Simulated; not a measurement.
What each rung costs, and what it gives

Saddle point of CH₇FOSi, singlet (CH₅FOSi ([CH3][O][SiH2][F]) + H₂ → CH₆OSi ([CH3][O][SiH3]) + HF; bonds formed: Si1–H8, F2–H7; bonds broken: Si1–F2, H7–H8), PBE0-D4/def2-TZVP structure:

```csv
atom,x (Å),y (Å),z (Å)
Si1,-0.6304,0.8891,0.1370
F2,1.3396,0.7898,0.3924
O3,-0.6454,-0.6059,-0.4967
C4,0.2054,-1.6895,-0.1860
H5,-1.8379,1.4363,-0.5332
H6,-0.7722,1.0737,1.5951
H7,0.9214,1.7821,-0.1148
H8,0.1548,2.2744,-0.4641
H9,-0.1434,-2.5544,-0.7521
H10,0.1698,-1.9282,0.8813
H11,1.2382,-1.4673,-0.4589
```

Barriers are electronic and count from the start structure reached by relaxing down the imaginary mode.

Computed with an electronic-structure code (basis: as named in each row); correlated methods freeze the cores. B3LYP uses VWN-RPA correlation. Extrapolation: Hartree–Fock as exp(−7.88 √X), correlation as X^−2.97.

Times are rough, for one single point on 4 threads of a shared host (Arm Neoverse V1).

The estimate by CCSD(T) at an estimated basis limit (MP2 extrapolated from triple and quadruple zeta, plus CCSD(T) − MP2 in triple zeta) is 61.49 kcal/mol.

```tsv
method	basis	time (s)	barrier (kcal/mol)	method less estimate
HF	STO-3G	under 1	97.77	36.28
PBE-D4	STO-3G	under 1	52.70	-8.79
SPW92	def2-SVP	under 1	38.25	-23.24
B3LYP-D4	6-31G	under 1	55.54	-5.95
PBE-D4	def2-SVP	under 1	46.36	-15.13
PBE0-D4	def2-SVP	under 1	50.92	-10.57
SPW92	def2-TZVPP	under 1	42.23	-19.26
PBE-D4	def2-TZVPP	2	50.85	-10.64
BLYP-D4	def2-TZVPP	2	56.35	-5.14
B3LYP-D4	def2-TZVPP	2	59.35	-2.14
BHLYP-D4	def2-TZVPP	2	64.51	3.02
PBE0-D4	def2-TZVPP	2	55.46	-6.03
CAM-B3LYP-D4	def2-TZVPP	2	59.62	-1.87
CCSD(T)	def2-SVP	3	59.38	-2.10
wB97M-V	def2-SVP	3	53.12	-8.37
r2SCAN-D4	def2-TZVPP	3	55.42	-6.07
r2SCAN0-D4	def2-TZVPP	3	58.44	-3.05
B2PLYP	def2-TZVPP	4	60.99	-0.50
RPA on PBE	def2-TZVPP	4	61.31	-0.18
PBE-QIDH	def2-TZVPP	4	59.54	-1.95
wB97X-V	def2-TZVPP	6	59.32	-2.17
wB97M-V	def2-TZVPP	6	58.64	-2.85
B97M-V	def2-TZVPP	7	58.60	-2.89
MP2	def2-QZVPP	16	61.35	-0.14
CCSD(T)	def2-TZVPP	92	61.68	0.19
```

All methods are single points on the PBE0-D4 structures.

No T1 diagnostic of these runs exceeds 0.013.

Labels in which every atom is bracketed show which atoms are joined, not bond orders.
